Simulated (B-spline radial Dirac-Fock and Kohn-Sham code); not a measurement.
**Magnetic form factor of the 4d shell of Pa⁴⁹⁺**

System: the Pa⁴⁹⁺ ion, configuration [Kr] 4d6.

The run's input, task.json:

```json
{"items": [{
  "Z": 91,
  "q": 49,
  "cfg": [[1, 0, 2], [2, 0, 2], [2, 1, 6], [3, 0, 2], [3, 1, 6], [3, 2, 10], [4, 0, 2], [4, 1, 6], [4, 2, 6]],
  "A": 231,
  "rrms": 5.6995,
  "do": ["scatter"],
  "s": [0.0, 0.05, 0.1, 0.15, 0.2, 0.25, 0.3, 0.35, 0.4, 0.45, 0.5, 0.6, 0.7, 0.8, 0.9, 1.0, 1.1, 1.2, 1.4, 1.6, 1.8, 2.0, 2.5, 3.0, 3.5, 4.0, 5.0, 6.0],
  "pz": [0, 0.1, 0.13, 0.18, 0.24, 0.33, 0.44, 0.6, 0.81, 1.1, 1.5, 2.0, 2.7, 3.6, 4.8, 6.5, 8.8, 12.0, 16.0, 21.0, 29.0],
  "hv_scatter": [1000, 2000, 5000, 8047.8, 17479.3, 20000, 30000, 200000]
}]}
```

Run with: `python xray_run.py task.json out`

Level of theory: Dirac-Fock densities; an atomic code on a B-spline grid. ⟨j_K⟩ is the integral of the 4d radial density with the spherical Bessel function j_K(4πsr), s = sin θ/λ.

| s (Å⁻¹) | ⟨j0⟩ | ⟨j2⟩ | ⟨j4⟩ |
| --- | --- | --- | --- |
| 0 | 1.0000 | 0.0000 | 0.0000 |
| 0.05 | 0.9979 | 0.0008 | 0.0000 |
| 0.1 | 0.9916 | 0.0034 | 0.0000 |
| 0.15 | 0.9811 | 0.0075 | 0.0000 |
| 0.2 | 0.9667 | 0.0132 | 0.0001 |
| 0.25 | 0.9484 | 0.0205 | 0.0002 |
| 0.3 | 0.9264 | 0.0290 | 0.0003 |
| 0.35 | 0.9010 | 0.0388 | 0.0006 |
| 0.4 | 0.8724 | 0.0497 | 0.0009 |
| 0.45 | 0.8410 | 0.0615 | 0.0015 |
| 0.5 | 0.8071 | 0.0741 | 0.0022 |
| 0.6 | 0.7330 | 0.1007 | 0.0044 |
| 0.7 | 0.6530 | 0.1280 | 0.0077 |
| 0.8 | 0.5700 | 0.1544 | 0.0123 |
| 0.9 | 0.4869 | 0.1787 | 0.0183 |
| 1 | 0.4061 | 0.1997 | 0.0258 |
| 1.1 | 0.3299 | 0.2163 | 0.0345 |
| 1.2 | 0.2600 | 0.2281 | 0.0444 |
| 1.4 | 0.1440 | 0.2360 | 0.0662 |
| 1.6 | 0.0628 | 0.2244 | 0.0883 |

Radial moments of the shell: ⟨r²⟩ = 0.1147, ⟨r⁴⟩ = 0.01923, ⟨r⁶⟩ = 0.004227 in powers of bohr.

Values without a named source are computed, but for edge energies of neutral atoms, which are taken from tables.
